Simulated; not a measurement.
Reactions of `B[AsH]C[SiH3]`.

Isolated molecules relaxed with PBE0-D4/def2-TZVP; ΔE leaves out vibrations. CCSD(T)/CBS adds triple-zeta CCSD(T) − MP2 to the extrapolated MP2 energy (def2 sets, frozen cores). This one scheme is used for every species. For As, Ga, Ge outer-core shells are correlated without core-valence functions, which leaves a few kJ/mol of doubt a bond. Scalar relativity is left out up to krypton. Each species was taken in one conformer, which may not be the lowest.

```
                                                                    reaction  CCSD(T)/CBS(def2) (kJ/mol)
             `B[AsH]C[SiH3]` + `B1[SiH2]S1` → `B[SiH]1BS1` + `[SiH3]C[AsH2]`                          30
     `B[AsH]C[SiH3]` + `OC1([SiH3])CC1` → `BC1(O)CC1` + `[SiH3]C[AsH][SiH3]`                         -37
                   `B[AsH]C[SiH3]` + `CSC(O)O` → `BSC(O)O` + `C[AsH]C[SiH3]`                         -91
     `B[AsH]C[SiH3]` + `[SiH3][SiH2]CS` → `B[SiH2]CS` + `[SiH3]C[AsH][SiH3]`                          27
`B[AsH]C[SiH3]` + `CB([SiH3])[SiH3]` → `B[SiH2]B(C)[SiH3]` + `[SiH3]C[AsH2]`                           ?
                            `B[AsH]C[SiH3]` + CH₃OH → `B[AsH]CO` + `C[SiH3]`                           ?
      `B[AsH]C[SiH3]` + `[NH2][GeH3]` → `B[AsH2]` + `[NH2][GeH2][CH2][SiH3]`                         -26
                               `B[AsH]C[SiH3]` + CH₄ → `C[AsH]C[SiH3]` + BH₃                          66
     `B[AsH]C[SiH3]` + `[NH2][GaH][OH]` → `B[AsH]N` + `[OH][GaH][CH2][SiH3]`                          62
                            `B[AsH]C[SiH3]` + `BN` → `BNB` + `[SiH3]C[AsH2]`                           ?
```

Fill in the missing values. (Estimate.)

The program gave: `B[AsH]C[SiH3]` + `CB([SiH3])[SiH3]` → `B[SiH2]B(C)[SiH3]` + `[SiH3]C[AsH2]`: +39.8 kJ/mol; `B[AsH]C[SiH3]` + CH₃OH → `B[AsH]CO` + `C[SiH3]`: +7.6 kJ/mol; `B[AsH]C[SiH3]` + `BN` → `BNB` + `[SiH3]C[AsH2]`: -76.0 kJ/mol.

Largest T1 diagnostic: 0.020, for `B[SiH]1BS1`.

Wall-clock times of runs on species here (4 to 15 atoms): PBE0-D4/def2-TZVP relaxation (27 runs), 0.85 s to 2.7 min each on 2 to 4 threads, plus one NVIDIA H100 GPU for one of the runs; PBE0-D4/def2-TZVP vibrational analysis (17 runs), 1.7 s to 3.8 min each on 2 to 4 threads, plus one NVIDIA H100 GPU for one of the runs. They ran on various AMD EPYC, Arm Neoverse and Intel Xeon processors (where recorded). Some hosts and some GPUs were shared, and the program was a development build.
